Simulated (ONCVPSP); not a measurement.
## Transferability test, ONCV potential for polonium

Po, optimised norm-conserving Vanderbilt (ONCV), made with ONCVPSP 4.0.1 (PBEsol, scalar-relativistic). Core [Kr] 4d10 4f14, reference 5s2 5p6 5d10 6s2 6p4. Waves: 5s+6s: rc 1.25 bohr, ncon 4, nbas 7, qcut 8.1 1/bohr, 2 projectors; 5p+6p: rc 1.20 bohr, ncon 3, nbas 6, qcut 10.2 1/bohr, 2 projectors; 5d: rc 1.20 bohr, ncon 3, nbas 8, qcut 13.9 1/bohr, local; f scattering state at 0.25 Ha: rc 1.30 bohr, ncon 5, nbas 10, qcut 7.5 1/bohr, 2 projectors, debl 3.7 Ha. Local part: the d channel. Core correction: polynomial model core, fcfact 0.45.

Energies are relative to the spin-unpolarised reference configuration 5s2 5p6 5d10 6s2 6p4; without spin polarisation the order of configurations can differ from experiment.

| valence configuration | charge | ΔE all-electron (eV) | error AE − PS (meV) |
| --- | --- | --- | --- |
| 5s2 5p6 5d10 6s2 6p3 | +1 | 9.247 | -3.8 |
| 5s2 5p6 5d10 6s2 6p2 | +2 | 26.298 | -12 |
| 5s2 5p6 5d10 6s2 6p1 | +3 | 51.865 | -24 |
| 5s2 5p5 5d10 6s2 6p4 | +1 | 113.747 | -170 |

Timing: the ONCVPSP run behind this needed 5 s of wall time on one thread (processor not recorded).
